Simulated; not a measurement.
`BB(CF)[SiH2]O` + `FC[SiH3]` → `BB[SiH2]O` + `FC[SiH2]CF`  (redistribution)

Calculated with an electronic-structure code (gas phase, PBE0-D4/def2-TZVP geometries, no zero-point term in ΔE). CBS: MP2 limit from def2 TZ/QZ plus the TZ coupled-cluster correction, frozen cores. DFT in def2-TZVPP. B3LYP here is the variant with VWN-RPA as its local correlation; programs differ in this. One conformer a species, not always the lowest. Close contacts that the SMILES don't draw, and that count in the energies: H···B 1.34 Å in `BB[SiH2]O`.

Problem. Is it downhill or uphill in electronic energy at CCSD(T)/CBS, and by how much? (Best estimate.)

Solution. Computed: Uphill: ΔE = +3.4 kJ/mol.

Problem. What do these levels give: B3LYP-D4, ωB97X-V, PBE0, B3LYP, HF/def2-TZVPP, MP2/def2-QZVPP? (Estimate.)

Solution. The program gave: B3LYP-D4 25.8, ωB97X-V 19.4, PBE0 2.0, B3LYP 27.2, HF/def2-TZVPP 85.8, MP2/def2-QZVPP -8.4 kJ/mol.

Largest T1 diagnostic among the species: 0.013.

From PBE to PBE0 (25 % exact exchange), in def2-TZVPP and without D4, ΔE moves by +8.2 kJ/mol. In def2-TZVPP, CCSD(T) changes the Hartree–Fock value by −76.5 kJ/mol (the triples alone add −12.7 kJ/mol) and MP2 changes it by −90.5 kJ/mol.

Wall-clock times of runs on species here (8 to 13 atoms): PBE0-D4/def2-TZVPP single point (4 runs), 1.7 to 4.4 s each; CCSD(T)/def2-TZVPP single point (4 runs), 23 s to 17 min each. They ran on 2 to 4 threads of Arm Neoverse V1 or Arm Neoverse V2. The hosts were shared with other jobs. The program was a development build.
